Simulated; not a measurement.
Two isomers of CH5NOSeSi: A = `N=C(O)[SiH2][SeH]`, B = `N[SiH]1OC[Se]1`.

Isolated molecules relaxed with PBE0-D4/def2-TZVP; ΔE leaves out vibrations. CCSD(T)/CBS adds triple-zeta CCSD(T) − MP2 to the extrapolated MP2 energy (def2 sets, frozen cores). DFT in def2-TZVPP. B3LYP here is the variant with VWN-RPA as its local correlation; programs differ in this. For Se outer-core shells are correlated without core-valence functions, which leaves a few kJ/mol of doubt a bond. Scalar relativity is left out up to krypton. One conformer a species, not always the lowest.

A:

```xyz
10

N     0.861   -0.846   -1.231
C     0.009   -0.742   -0.303
O    -0.399   -1.704    0.555
Si   -0.777    0.957    0.006
Se    0.280    2.003    1.727
H     1.268   -1.782   -1.309
H     0.083   -2.525    0.381
H    -0.679    1.727   -1.251
H    -2.181    0.803    0.456
H     1.534    2.109    0.967
```

B:

```xyz
10

N    -1.329   -0.342   -1.429
Si    0.037    0.291   -0.670
O     0.914   -0.730    0.312
C     0.911   -0.057    1.552
Se   -0.260    1.526    1.208
H    -1.400   -0.419   -2.429
H    -2.119   -0.725   -0.939
H     0.857    0.852   -1.768
H     1.911    0.280    1.824
H     0.479   -0.676    2.339
```

**Question.** Which is lower in electronic energy at CCSD(T)/CBS, and by how much? (An estimate is asked.)

**Answer.** The program gave: B, by 202.4 kJ/mol.

**Question.** Give E(B) − E(A) in kJ/mol with CCSD/def2-TZVPP, ωB97M-V, CCSD(T)/def2-TZVPP, B3LYP-D4, B2PLYP, B3LYP, MP2/def2-TZVPP. (An estimate is asked.)

**Answer.** The calculation gave: CCSD/def2-TZVPP -197.7, ωB97M-V -197.9, CCSD(T)/def2-TZVPP -195.2, B3LYP-D4 -183.7, B2PLYP -192.1, B3LYP -180.8, MP2/def2-TZVPP -211.9. None reverses the order clearly.

Largest T1 diagnostic: 0.012.

From PBE to PBE0 (25 % exact exchange), in def2-TZVPP and without D4, E(B) − E(A) moves by −17.2 kJ/mol. In def2-TZVPP, CCSD(T) changes the Hartree–Fock value by −6.2 kJ/mol (the triples alone add +2.5 kJ/mol) and MP2 changes it by −23.0 kJ/mol.

Wall-clock times of runs on species here (10 atoms): PBE0-D4/def2-TZVPP single point (2 runs), 4 to 4.3 s each; B3LYP-D4/def2-TZVPP single point (2 runs), 6.5 to 7 s each; wB97M-V/def2-TZVPP single point (2 runs), 15 to 16 s each; PBE0-D4/def2-TZVP relaxation (2 runs), 47 to 83 s each; CCSD(T)/def2-TZVPP single point (2 runs), 4.6 to 4.8 min each. They ran on 4 threads of Arm Neoverse V1. The hosts were shared with other jobs. The program was a development build.
